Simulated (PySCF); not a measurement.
F$_{6}$Ga$_{2}$, singlet, geometry from GFN2-xTB (such geometries of metal compounds can be far from the true shape) (in this run its highest filled SCF level lies above zero, so its values depend strongly on the basis, on diffuse functions most of all); BLYP/STO-3G (PySCF).

Here is a job for PySCF.
```python
from pyscf import gto, scf, dft

mol = gto.M(
    atom='''
Ga    1.49344087   -0.01219312    0.00487667
Ga   -1.49344087    0.01219312   -0.00487667
F     0.00997629    1.22366173    0.00435718
F     2.24652535   -0.02381665    1.54492966
F     2.25665567   -0.01294933   -1.53022501
F    -0.00997629   -1.22366173   -0.00435718
F    -2.25665567    0.01294933    1.53022501
F    -2.24652535    0.02381665   -1.54492966
''',
    basis='sto-3g',
    verbose=4,
)

mf = dft.RKS(mol)
mf.xc = 'blyp'
mf.kernel()
mf.analyze()
```

Task: Predict the main parts of the log of this PySCF run.

Result: 
```
PySCF version 2.14.0

[INPUT] verbose = 4
[INPUT] num. atoms = 8
[INPUT] num. electrons = 116
[INPUT] charge = 0
[INPUT] spin (= nelec alpha-beta = 2S) = 0
[INPUT] symmetry False subgroup None
[INPUT] Mole.unit = angstrom
[INPUT] Symbol           X                Y                Z      unit          X                Y                Z       unit  Magmom
[...]
nuclear repulsion = 1161.3498595273
number of shells = 34
number of NR pGTOs = 198
number of NR cGTOs = 66
basis = sto-3g
ecp = {}

******** <class 'pyscf.dft.rks.RKS'> ********
method = RKS
initial guess = minao
damping factor = 0
level_shift factor = 0
DIIS = <class 'pyscf.scf.diis.CDIIS'>
diis_start_cycle = 1
diis_space = 8
diis_damp = 0
SCF conv_tol = 1e-09
SCF conv_tol_grad = None
SCF max_cycles = 50
direct_scf = True
direct_scf_tol = 1e-13
XC library pyscf.dft.libxc version 7.1.2
    S. Lehtola, C. Steigemann, M. J. T. Oliveira, and M. A. L. Marques,  SoftwareX 7, 1–5 (2018)
XC functionals = blyp
    A. D. Becke,  Phys. Rev. A 38, 3098 (1988)
    C. Lee, W. Yang, and R. G. Parr,  Phys. Rev. B 37, 785 (1988)
    B. Miehlich, A. Savin, H. Stoll, and H. Preuss,  Chem. Phys. Lett. 157, 200 (1989)
radial grids:
    Treutler-Ahlrichs [JCP 102, 346 (1995); DOI:10.1063/1.469408] (M4) radial grids

becke partition: Becke, JCP 88, 2547 (1988); DOI:10.1063/1.454033
pruning grids: <function nwchem_prune>
grids dens level: 3
symmetrized grids: False
atomic radii adjust function: <function treutler_atomic_radii_adjust>
small_rho_cutoff = 0
Set gradient conv threshold to 3.16228e-05
Initial guess from minao.
tot grids = 127384
init E= -4390.82218287364
[...]
cycle= 1 E= -4394.43050131625  delta_E= -3.61  |g|= 0.617  |ddm|= 3.64
[...]
cycle= 2 E= -4380.95773508365  delta_E= 13.5  |g|= 7.42  |ddm|= 7.82
[...]
cycle= 3 E= -4392.16005312155  delta_E= -11.2  |g|= 2.93  |ddm|= 4.85
[...]
cycle= 4 E= -4394.54353178645  delta_E= -2.38  |g|= 0.484  |ddm|= 3.45
[...]
cycle= 5 E= -4394.65595824701  delta_E= -0.112  |g|= 0.292  |ddm|= 1.28
[...]
cycle= 6 E= -4394.68346297428  delta_E= -0.0275  |g|= 0.0714  |ddm|= 0.416
[...]
cycle= 7 E= -4394.68323469798  delta_E= 0.000228  |g|= 0.0723  |ddm|= 0.286
[...]
cycle= 8 E= -4394.68531567285  delta_E= -0.00208  |g|= 0.0171  |ddm|= 0.182
[...]
cycle= 9 E= -4394.68542915502  delta_E= -0.000113  |g|= 0.00189  |ddm|= 0.0291
[...]
cycle= 10 E= -4394.68543067035  delta_E= -1.52e-06  |g|= 0.000229  |ddm|= 0.00673
[...]
cycle= 11 E= -4394.68543073012  delta_E= -5.98e-08  |g|= 3.2e-05  |ddm|= 0.00196
[...]
cycle= 12 E= -4394.68543073011  delta_E= 1.55e-11  |g|= 4.76e-05  |ddm|= 0.00019
[...]
cycle= 13 E= -4394.68543073099  delta_E= -8.79e-10  |g|= 4.69e-06  |ddm|= 9.25e-05
[...]
Extra cycle  E= -4394.68543073051  delta_E= 4.78e-10  |g|= 3.51e-05  |ddm|= 8.15e-05
converged SCF energy = -4394.68543073051
**** SCF Summaries ****
Total Energy =                       -4394.685430730510234
Nuclear Repulsion Energy =            1161.349859527303806
One-electron Energy =                -8470.657443669973873
Two-electron Energy =                 2914.622153412159150
Two-electron Coulomb Energy =         3128.418842305277394
DFT Exchange-Correlation Energy =     -213.796688893118159
HOMO-LUMO gap [eV] =                     1.049808656504792
**** MO energy ****
[...]
 ** Mulliken pop on meta-lowdin orthogonal AOs  **
 ** Mulliken pop  **
 ** Mulliken atomic charges  **
charge of    0Ga =      0.20505
charge of    1Ga =      0.20502
charge of    2F =     -0.05475
charge of    3F =     -0.07515
charge of    4F =     -0.07515
charge of    5F =     -0.05475
charge of    6F =     -0.07514
charge of    7F =     -0.07514
Dipole moment(X, Y, Z, Debye):  0.00006, -0.00000,  0.00000
```
